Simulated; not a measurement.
1,2-elimination

Start structure (SiH$_{2}$S$_{2}$F$_{2}$, closed shell), relaxed at PBE0-D4/def2-TZVP:

```
atom    x (Å)    y (Å)    z (Å)
 Si1  -0.1715  -0.3626   0.4431
  S2   1.3297  -0.8960  -0.9321
  S3  -1.0255   1.5381   0.1476
  H4  -1.2226   1.3151  -1.1634
  F5  -1.2274  -1.5369   0.3439
  F6   0.3433  -0.3313   1.9390
  H7   1.9740   0.2738  -0.7782
```

The step: SiH₂S₂F₂ ([F][Si]([F])([SH])[SH]) → SiSF₂ ([F][Si]([F])[S]) + H₂S (still joined by a long Si–S bond); bonds formed: S2–H4; bonds broken: S3–H4; bonds weakened to dative contacts: Si1–S2. Computed with an electronic-structure code (basis: def2-TZVPP and def2-QZVPP); correlated methods freeze the cores. Extrapolation: Hartree–Fock as exp(−7.88 √X), correlation as X^−2.97. Energies below are by CCSD(T) at an estimated basis limit (MP2 extrapolated from triple and quadruple zeta, plus CCSD(T) − MP2 in triple zeta).

Task: What are the electronic barrier and the energy of the step, from the start structure to the end structure? (An estimate is asked for; the value comes from the calculation.)

Result: Computed: Barrier 37.86 kcal/mol; step energy 30.32 kcal/mol (uphill); reverse barrier, their difference, 7.54 kcal/mol. Barrier and step energy count from the start structure, the reverse barrier from the end structure.

The saddle point: One imaginary mode of 629i cm⁻¹.
```
  pair  start (Å)  saddle (Å)  end (Å)
 S2–H4       3.38        1.48     1.35
Si1–S2       2.10        2.32     2.44
 S3–H4       1.34        1.99     3.38
```

Zero-point energy (harmonic, PBE0-D4): ZPE is 16.47 kcal/mol at the start and 14.95 kcal/mol at the saddle, so the barrier goes from 37.86 to 36.35 kcal/mol.

First-order rate constant out of the start structure at 498 K by transition-state theory, with harmonic vibrational free energies alone and no tunnelling: ΔA‡ = 37.28 kcal/mol, so k = (kB T/h) exp(−ΔA‡/kB T) ≈ 10^-3 s⁻¹ (an order of magnitude at best: rotation, the number of equivalent paths and anharmonicity are left out).

No T1 diagnostic of these runs exceeds 0.014.

Labels in which every atom is bracketed show which atoms are joined, not bond orders.

For scale, one of the runs: CCSD(T)/def2-TZVPP, 216 basis functions, launched by `dft run in.yaml --threads 4 --pin off --events-out ev --progress --plain --max-ram 9574MiB`. Time: 100 s of wall clock on 4 CPU threads of an Intel Xeon; the host was shared. Peak host memory: 3 GiB.
